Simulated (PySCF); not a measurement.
Highest harmonic wavenumber (cm⁻¹) of eight halogen compounds: PBE-D3(BJ) beside B3LYP-D3(BJ), computed with PySCF for isolated molecules in the bases named; differences from unrounded values. The eight are the first of their class met in an unordered collection, after screening for sound electronic states; none was chosen by its value. Each level has its own optimised geometry.

| molecule | basis | B3LYP-D3(BJ) |
|---|---|---|
| C₄H₃Cl₂F, SMILES C#C[C@H](F)C(Cl)Cl | def2-SVP | 3469 |
| C3H4BrF, SMILES C(/F)(=C\Br)C | def2-SVP | 3232 |
| trans-1,3,3,3-tetrafluoropropene (C3H2F4), SMILES F/C=C/C(F)(F)F | def2-SVP | 3217 |
| 1-bromo-3-chloropropa-1,2-diene (C3H2BrCl), SMILES C(Cl)=C=CBr | def2-SVP | 3194 |
| 1,1-dichloroprop-1-ene (C3H4Cl2), SMILES CC=C(Cl)Cl | def2-SVP | 3176 |
| C3H4BrF, SMILES C/C=C(\F)Br | def2-SVP | 3204 |
| C₄H₄Cl₂, SMILES C1(Cl)CCC=1Cl | def2-SVP | 3118 |
| (Z)-2,3-difluorobut-2-ene (C₄H₆F₂), SMILES C/C(F)=C(\C)F | def2-SVP | 3166 |

Q: Estimate the PBE-D3(BJ) values and say how PBE-D3(BJ) differs from B3LYP-D3(BJ) over the set. (An estimate is asked for; the answer gives what the named calculation found.)

A: 
```tsv
molecule	PBE-D3(BJ)	difference
C₄H₃Cl₂F, SMILES C#C[C@H](F)C(Cl)Cl	3406	-63
C3H4BrF, SMILES C(/F)(=C\Br)C	3164	-68
trans-1,3,3,3-tetrafluoropropene (C3H2F4), SMILES F/C=C/C(F)(F)F	3153	-64
1-bromo-3-chloropropa-1,2-diene (C3H2BrCl), SMILES C(Cl)=C=CBr	3123	-72
1,1-dichloroprop-1-ene (C3H4Cl2), SMILES CC=C(Cl)Cl	3112	-64
C3H4BrF, SMILES C/C=C(\F)Br	3140	-64
C₄H₄Cl₂, SMILES C1(Cl)CCC=1Cl	3055	-63
(Z)-2,3-difluorobut-2-ene (C₄H₆F₂), SMILES C/C(F)=C(\C)F	3105	-60
```
PBE-D3(BJ) lies below B3LYP-D3(BJ) in 8 and above it in 0 of the eight; the mean signed difference is -65 and the largest -72 cm⁻¹.
